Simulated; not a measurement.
Reactions of CH₃F₃OSi (`CO[Si](F)(F)F`).

Program: an electronic-structure code. Geometries: PBE0-D4/def2-TZVP. ΔE: electronic, gas phase. CCSD(T)/CBS adds triple-zeta CCSD(T) − MP2 to the extrapolated MP2 energy (def2 sets, frozen cores). This one scheme is used for every species. Functionals use def2-TZVPP. B3LYP here is the variant with VWN-RPA as its local correlation; programs differ in this. Open shells (•) are unrestricted, without spin–orbit coupling. Elements past krypton have def2 core potentials. For Sn outer-core shells are correlated without core-valence functions, which leaves a few kJ/mol of doubt a bond. Each species was taken in one conformer, which may not be the lowest.

```json
{"reaction": "`CO[Si](F)(F)F` + NH₃ → `N[Si](F)(F)F` + CH₃OH", "B3LYP-D4 (kJ/mol)": "43", "PBE-D4 (kJ/mol)": "37", "CCSD(T)/CBS(def2) (kJ/mol)": "43"}
{"reaction": "`CO[Si](F)(F)F` + `[CH3][SnH]([F])[SH]` → `C[S][SnH]([CH3])[F]` + `O[Si](F)(F)F`", "B3LYP-D4 (kJ/mol)": "-33", "PBE-D4 (kJ/mol)": "-40", "CCSD(T)/CBS(def2) (kJ/mol)": "-42"}
{"reaction": "`CO[Si](F)(F)F` + `F[Si](F)(F)S` → `F[Si](F)(F)S[Si](F)(F)F` + CH₃OH", "B3LYP-D4 (kJ/mol)": "63", "PBE-D4 (kJ/mol)": "47", "CCSD(T)/CBS(def2) (kJ/mol)": "66"}
{"reaction": "`CO[Si](F)(F)F` + `O[SiH](F)S` → `CS[SiH](O)F` + `O[Si](F)(F)F`", "B3LYP-D4 (kJ/mol)": "-37", "PBE-D4 (kJ/mol)": "-43", "CCSD(T)/CBS(def2) (kJ/mol)": "-44"}
{"reaction": "`CO[Si](F)(F)F` + `C=CS` → `C=CS[Si](F)(F)F` + CH₃OH", "B3LYP-D4 (kJ/mol)": "64", "PBE-D4 (kJ/mol)": "50", "CCSD(T)/CBS(def2) (kJ/mol)": "63"}
{"reaction": "`CO[Si](F)(F)F` → `[CH3]`• + `[O][Si](F)(F)F`•", "B3LYP-D4 (kJ/mol)": "428", "PBE-D4 (kJ/mol)": "445", "CCSD(T)/CBS(def2) (kJ/mol)": "450"}
{"reaction": "`CO[Si](F)(F)F` + `O[Si](Cl)(Cl)Cl` → `F[Si](F)(F)O[Si](Cl)(Cl)Cl` + CH₃OH", "B3LYP-D4 (kJ/mol)": "-12", "PBE-D4 (kJ/mol)": "-6", "CCSD(T)/CBS(def2) (kJ/mol)": "-9"}
```

Largest T1 diagnostic: 0.013, for `[CH3][SnH]([F])[SH]`.

Wall-clock times of runs on species here (4 to 12 atoms): PBE-D4/def2-TZVPP single point (17 runs), 0.45 to 7.5 s each on 2 to 4 threads, plus one NVIDIA H100 GPU for 4 of the runs; PBE0-D4/def2-TZVP vibrational analysis (15 runs), 3.1 s to 2.8 min each on 2 to 4 threads, plus one NVIDIA H100 GPU for 3 of the runs. They ran on various AMD EPYC, Arm Neoverse and Intel Xeon processors (where recorded). Some hosts and some GPUs were shared, and the program was a development build.
